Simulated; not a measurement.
Task: Species: Bk III. Configuration: [Rn] 5f9. Method: Dirac Kohn-Sham, AM05, spin-unpolarised, spherical densities, point nucleus; open shells fill j = l - 1/2 first; computed with a radial shooting solver on a logarithmic mesh with Libxc functionals. Some entries of the table are withheld. Estimate them.

| orbital | occ. | eigenvalue (hartree) | r(max) (bohr) |
|---|---|---|---|
| 1s1/2 | 2 | -4848.475 | 0.007338 |
| 2s1/2 | 2 | -924.5395 | 0.04465 |
| 2p1/2 | 2 | -892.7185 | 0.03138 |
| 2p3/2 | 4 | -709.0929 | 0.04100 |
| 3s1/2 | 2 | -237.5914 | 0.1265 |
| 3p1/2 | 2 | -223.1892 | 0.1167 |
| 3p3/2 | 4 | -180.2883 | 0.1357 |
| 3d3/2 | 4 | -158.0812 | 0.1038 |
| 3d5/2 | 6 | -149.6576 | 0.1088 |
| 4s1/2 | 2 | (1) | 0.2807 |
| 4p1/2 | 2 | -56.10381 | 0.2762 |
| 4p3/2 | 4 | -44.61275 | 0.3126 |
| 4d3/2 | 4 | -34.33920 | 0.2994 |
| 4d5/2 | 6 | -32.26922 | 0.3096 |
| 4f5/2 | 6 | -18.72367 | (2) |
| 4f7/2 | 8 | -18.16037 | (3) |
| 5s1/2 | 2 | -14.59293 | 0.5748 |
| 5p1/2 | 2 | (4) | 0.5883 |
| 5p3/2 | 4 | (5) | 0.6618 |
| 5d3/2 | 4 | (6) | 0.7054 |
| 5d5/2 | 6 | (7) | 0.7289 |
| 6s1/2 | 2 | -2.50561 | 1.214 |
| 6p1/2 | 2 | (8) | 1.321 |
| 6p3/2 | 4 | (9) | 1.534 |
| 5f5/2 | 6 | -0.66262 | 0.8917 |
| 5f7/2 | 3 | -0.60889 | 0.9107 |

Result: 
(1) 4s1/2 eigenvalue (hartree): -62.67511
(2) 4f5/2 r(max) (bohr): 0.2597
(3) 4f7/2 r(max) (bohr): 0.2641
(4) 5p1/2 eigenvalue (hartree): -11.94099
(5) 5p3/2 eigenvalue (hartree): -9.03819
(6) 5d3/2 eigenvalue (hartree): -5.19087
(7) 5d5/2 eigenvalue (hartree): -4.76024
(8) 6p1/2 eigenvalue (hartree): -1.73227
(9) 6p3/2 eigenvalue (hartree): -1.28225

Cost: the calculation behind this needed 0.24 s of wall time on one thread (processor not recorded).
